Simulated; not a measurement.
Program: an electronic-structure code. Geometries: PBE0-D4/def2-TZVP. ΔE: electronic, gas phase. CCSD(T)/CBS adds triple-zeta CCSD(T) − MP2 to the extrapolated MP2 energy (def2 sets, frozen cores). This one scheme is used for every species. DFT in def2-TZVPP. HSE06 is defined as in plane-wave codes. Each species was taken in one conformer, which may not be the lowest.

`OCB(F)S` + `BO` → `BOB(F)S` + CH₃OH  (ligand exchange at a B–C bond)

| level | ΔE (eV) |
| --- | --- |
| LDA (SPW92) | -0.93 |
| r2SCANh-D4 | -1.04 |
| ωB97M-V | -1.02 |
| BLYP | -1.02 |
| HSE06 | -0.99 |
| CCSD/def2-TZVPP | -1.07 |
| HF/CBS(def2) | -1.27 |
| CCSD/CBS(def2) | -1.07 |

Task: What does CCSD(T)/CBS give? (An estimate is asked.)

Result: the program gave: -1.05 eV. The listed levels differ from it by 0.12, 0.01, 0.03, 0.03, 0.06, -0.02, -0.22, -0.02 eV.

Largest T1 diagnostic among the species: 0.014.

From BLYP to BHLYP (50 % exact exchange), in def2-TZVPP and without D4, ΔE moves by −0.12 eV. In def2-TZVPP, CCSD(T) changes the Hartree–Fock value by +0.21 eV (the triples alone add +0.02 eV) and MP2 changes it by +0.20 eV.

CCSD(T)/CBS has its own doubt, a few kJ/mol and more with outer-core shells, so smaller differences from it don't rank the levels.

Wall-clock times of runs on species here (5 to 9 atoms): PBE0-D4/def2-TZVPP single point (4 runs), 0.65 to 4.4 s each; PBE0-D4/def2-TZVP vibrational analysis (4 runs), 13 s to 3.1 min each. They ran on 2 threads of Arm Neoverse V1 or Arm Neoverse V2 (where recorded). Some hosts were shared, and the program was a development build.
